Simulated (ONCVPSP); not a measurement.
**LDA (Perdew-Wang 92) ONCV dataset for thorium (Th), scalar-relativistic all-electron reference.**

thorium (Th), optimised norm-conserving Vanderbilt (ONCV), made with ONCVPSP 4.0.1 (LDA (Perdew-Wang 92), scalar-relativistic). Core [Xe] 4f14 5d10, reference 6s2 6p6 6d2 7s2. Waves: 6s+7s: rc 2.10 bohr, ncon 5, nbas 9, qcut 4.5 1/bohr, 2 projectors; 6p: rc 1.85 bohr, ncon 4, nbas 8, qcut 3.9 1/bohr, 2 projectors, debl 0.6 Ha; 6d: rc 3.25 bohr, ncon 4, nbas 9, qcut 5.2 1/bohr, 3 projectors, debl 3.7 Ha; f scattering state at 0.19 Ha: rc 3.45 bohr, ncon 5, nbas 8, qcut 3.7 1/bohr, 2 projectors, debl 0.7 Ha. Local part: polynomial inside 1.25 bohr (lpopt 5, dvloc0 2 Ha). Core correction: none.

In the p channel the program set the typed energies aside and used -0.863, 0.250 Ha. In the f channel the program set the typed energies aside and used -0.147, 0.553 Ha.

(1) Estimate the cutoffs (Ha) at which the residual kinetic energy of the hardest occupied pseudo-wave falls to 1 and 0.1 mHa per electron.

(2) What does a ghost test show?

(3) Which valence shell sets the plane-wave cutoff?

(4) Tests: 6s2 6p6 6d2 7s1; 6s2 6p6 6d2 7s0; 6s2 6p6 6d1 7s0; 5f1 6s2 6p6 6d1 7s2. Which has the largest error in its energy relative to the reference configuration, and how large is it?

Results:

(1) 46 Ha and 59 Ha.

(2) Ghosts flagged at negative energy: s at -132.1 eV; GHOST(+) flagged for p at 28.7 eV, d at 214.2 eV. A true bound ghost makes a file unfit for plane-wave use.

(3) 6p: 46 Ha for 1 mHa per electron, against 15 Ha for 6s.

(4) 5f1 6s2 6p6 6d1 7s2, with +569 meV (all-electron minus pseudo) on +0.14 eV.

The ONCVPSP run behind this needed 7.8 s of wall time on one thread (processor not recorded).
